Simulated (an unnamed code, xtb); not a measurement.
Zero-point energy: GFN2-xTB against PBE0-D3(BJ) for 6 period-3 main-group species (kcal/mol; each level at its own relaxed geometries; xtb for GFN2-xTB; the unnamed code for the rest; where no basis is named, def2-TZVPD; DFT functionals carry a dispersion term only where D3 is named).

```json
[
 {"species": "[SO2(OH)]−, singlet", "quantity": "harmonic zero-point energy", "GFN2-xTB": "12.27", "PBE0-D3(BJ)": "13.29", "GFN2-xTB − PBE0-D3(BJ)": "-1.03"},
 {"species": "[H6NSi2]−, singlet", "quantity": "harmonic zero-point energy", "GFN2-xTB": "30.26", "PBE0-D3(BJ)": "32.86", "GFN2-xTB − PBE0-D3(BJ)": "-2.60"},
 {"species": "[SiH2F3]−, singlet", "quantity": "harmonic zero-point energy", "GFN2-xTB": "14.37", "PBE0-D3(BJ)": "15.34", "GFN2-xTB − PBE0-D3(BJ)": "-0.97"},
 {"species": "H3O2Si2 (charge -1), O1[SiH-]O[SiH2]1 (Cs), singlet", "quantity": "harmonic zero-point energy", "GFN2-xTB": "19.08", "PBE0-D3(BJ)": "20.53", "GFN2-xTB − PBE0-D3(BJ)": "-1.45"},
 {"species": "FH4OSi2 (charge -1), [O-][Si@H](F)[SiH3] (C1), singlet", "quantity": "harmonic zero-point energy", "GFN2-xTB": "23.02", "PBE0-D3(BJ)": "24.09", "GFN2-xTB − PBE0-D3(BJ)": "-1.07"},
 {"species": "[BCl4]−, singlet", "quantity": "harmonic zero-point energy", "GFN2-xTB": "4.38", "PBE0-D3(BJ)": "5.23", "GFN2-xTB − PBE0-D3(BJ)": "-0.85"}
]
```

Over these rows GFN2-xTB lies above PBE0-D3(BJ) in 0 and below it in 6. Mean signed difference -1.33 kcal/mol (median -1.05), mean absolute 1.33 kcal/mol. Range: -2.60 ([H6NSi2]−, singlet) to -0.85 ([BCl4]−, singlet); the mean absolute value is 7.2 % of the mean PBE0-D3(BJ) value.

PBE0-D3(BJ) is itself an approximate functional, so these are differences between two approximations. How the rows were picked: each rests on the lowest structure that PBE0-D3(BJ) found for a species, here main-group singlets alone, and only if it has the bonds drawn (isomer and cluster sets apart). 7 such values of this class stand on points that pass the checks (modes over 15 cm⁻¹, clear bonding, no singlet with degenerate open orbitals and, where defined, T1 under 0.022 for singlets or 0.03 for open shells and <S²> within 0.1 of the pure value); species with a large T1 in CCSD(T) are not taken. For 6 of them GFN2-xTB reaches like points (same bonds, angles within 12°, torsions within 30°, angle sums at three-coordinate atoms within 8°) that pass too; the other 1 are left out, so the spread may be understated. All of them are shown. Differences are taken before rounding.
